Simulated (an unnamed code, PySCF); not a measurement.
This unnamed-code input computes a r2SCAN/def2-TZVPD energy:

Unnamed-code input:
```yaml
crystal:
  periodic: [false, false, false]
  atoms:
    - {symbol: O, position_ang: [0.25400641, 0.26960197, 0.01038281]}
    - {symbol: H, position_ang: [-0.60530210, -0.16674528, -0.00407789]}
    - {symbol: H, position_ang: [0.89953523, -0.44384545, -0.02398374]}
    - {symbol: H, position_ang: [-2.32628439, -1.54622504, -0.05500082]}
basis:
  gaussian:
    orbitals: def2-TZVPD
hamiltonian:
  xc: {name: r2SCAN}
magnetization: {spin_polarized: true, initial_magnetization: 1}
output: {forces: true}
```

Q: Write an input for the same energy in PySCF and say what it gives.

A: 
```python
from pyscf import gto, scf, dft

mol = gto.M(
    atom='''
    O     0.25400641    0.26960197    0.01038281
    H    -0.60530210   -0.16674528   -0.00407789
    H     0.89953523   -0.44384545   -0.02398374
    H    -2.32628439   -1.54622504   -0.05500082
    ''',
    basis='def2-tzvpd',
    charge=0,
    spin=1,
    verbose=4,
)

mf = dft.UKS(mol, xc='r2scan').density_fit(auxbasis='def2-universal-jkfit')
mf.grids.level = 4
mf.conv_tol = 1e-9
mf.max_cycle = 100
mf.max_memory = 1500
mf.kernel()
if not mf.converged:
    mf = mf.newton()
    mf.kernel(mf.make_rdm1())
for _ in range(2):
    mo, _, stable, _ = mf.stability(return_status=True)
    if stable:
        break
    mf.kernel(mf.make_rdm1(mo, mf.mo_occ))
mf.analyze()
```
It gives -76.92368 Eh, and the unnamed code -76.92362 Eh, a difference of 0.06 mEh, from the treatment of integrals and grids.
